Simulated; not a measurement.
(1) Predict a relaxed structure of BeEt2(NCMe)2 (C₈H₁₆BeN₂), charge 0, singlet, at PBE-D4/def2-SVP.

Answers

(1) 
```xyz
27

Be   -0.492    0.189    0.371
C    -0.429    1.814    1.114
C     0.802    2.677    0.823
H    -0.543    1.675    2.215
H    -1.354    2.354    0.798
H     0.791    3.681    1.312
H     1.743    2.182    1.155
H     0.926    2.867   -0.267
C    -1.861   -0.935    0.613
C    -1.787   -2.299   -0.079
H    -2.786   -0.398    0.293
H    -1.978   -1.075    1.714
H    -2.667   -2.961    0.104
H    -1.701   -2.199   -1.185
H    -0.892   -2.879    0.245
N     0.971   -0.659    0.846
C     1.834   -1.210    1.409
C     2.895   -1.892    2.128
H     3.881   -1.451    1.878
H     2.912   -2.970    1.871
H     2.734   -1.793    3.220
N    -0.288    0.398   -1.361
C    -0.394    0.658   -2.496
C    -0.546    0.991   -3.901
H    -0.223    0.143   -4.537
H     0.061    1.882   -4.159
H    -1.609    1.211   -4.124
```
 This is one stationary point.

The PBE-D4/def2-SVP relaxation behind this (27 atoms in its input) took 27 s of wall time on 6 threads of Intel Xeon at 2.7 GHz. Command: `dft run in.yaml --threads 6 --pin off --events-out ev --progress --plain --max-ram 7833MiB`. The host was shared with other jobs. The program was a development build.
